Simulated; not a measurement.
Program: an electronic-structure code. Geometries: PBE0-D4/def2-TZVP. ΔE: electronic, gas phase. CCSD(T)/CBS adds triple-zeta CCSD(T) − MP2 to the extrapolated MP2 energy (def2 sets, frozen cores). This one scheme is used for every species. Functionals use def2-TZVPP. B3LYP here is the variant with VWN-RPA as its local correlation; programs differ in this. One conformer a species, not always the lowest.

Reaction (silylene formation by 1,1-elimination): `C[SiH2]C[SiH2]O` → `C[SiH2]C` + `O[SiH]`

`C[SiH2]C[SiH2]O`:

Z-matrix (Å, degrees):
```
C
Si 1 1.871
H 1 1.093 2 111.3
H 1 1.093 2 110.9 3 120.1
H 1 1.093 2 110.7 3 -120.1
C 2 1.877 1 111.8 3 -62.3
H 2 1.491 1 109.5 3 176.4
H 2 1.490 1 109.7 3 58.6
Si 6 1.862 2 115.2 1 58.2
H 6 1.096 2 108.4 1 -64.6
H 6 1.096 2 108.0 1 179.6
O 9 1.651 6 113.2 2 169.6
H 9 1.492 6 108.7 2 -67.5
H 9 1.483 6 110.4 2 52.4
H 12 0.958 9 117.8 6 66.1
```

`C[SiH2]C`:

Cartesian coordinates in Å:
```
C 0.176 -1.232 -0.975
Si 0.354 -0.225 0.592
C -0.496 1.435 0.440
H 0.674 -2.199 -0.879
H 0.618 -0.709 -1.827
H -0.877 -1.417 -1.202
H 1.801 -0.018 0.888
H -0.230 -0.980 1.738
H -0.069 2.018 -0.380
H -0.387 2.017 1.359
H -1.564 1.310 0.245
```

`O[SiH]`:

```xyz
4

O     0.192    0.292   -0.694
Si   -0.536   -0.213    0.706
H    -0.399    0.737   -1.307
H     0.743   -0.816    1.294
```

Question: Is it downhill or uphill in electronic energy at CCSD(T)/CBS, and by how much? (Estimate.)

Answer: the program gave: Uphill: ΔE = +46.3 kcal/mol.

Question: What do these levels give: r2SCAN-D4, PBE0-D4, B3LYP-D4, B2PLYP, r2SCAN, PBE0, HF/def2-TZVPP, MP2/def2-TZVPP, SCS-MP2/def2-TZVPP, HF/def2-QZVPP, SCS-MP2/def2-QZVPP, CCSD/CBS(def2)? (Best estimate.)

Answer: The calculation gave: r2SCAN-D4 49.3, PBE0-D4 48.1, B3LYP-D4 43.9, B2PLYP 43.3, r2SCAN 48.5, PBE0 45.7, HF/def2-TZVPP 42.9, MP2/def2-TZVPP 49.0, SCS-MP2/def2-TZVPP 46.2, HF/def2-QZVPP 43.0, SCS-MP2/def2-QZVPP 47.2, CCSD/CBS(def2) 45.8 kcal/mol.

Largest T1 diagnostic among the species: 0.016.

The D4 term adds +4.2 kcal/mol with B3LYP and +2.4 kcal/mol with PBE0; it sums over pairs of atoms, weighted by their polarisabilities, and B3LYP, whose exchange is more repulsive, gets the larger term. From PBE to PBE0 (25 % exact exchange), in def2-TZVPP and without D4, ΔE moves by +3.9 kcal/mol.

Wall-clock times of runs on species here (4 to 15 atoms): PBE0-D4/def2-TZVPP single point (3 runs), 0.3 to 2.4 s each on 2 to 4 threads, plus one NVIDIA H100 GPU for one of the runs; r2SCAN-D4/def2-TZVPP single point (3 runs), 0.8 to 3.6 s each on 2 to 4 threads, plus one NVIDIA H100 GPU for one of the runs; PBE0-D4/def2-TZVP relaxation (3 runs), 2.1 to 24 s each on 2 to 4 threads, plus one NVIDIA H100 GPU for one of the runs; PBE0-D4/def2-TZVP vibrational analysis (2 runs), 6 to 87 s each on 2 to 4 threads. They ran on AMD EPYC 7R13 or Arm Neoverse V2 (where recorded). Some hosts and some GPUs were shared, so the times are rough. The program was a development build.
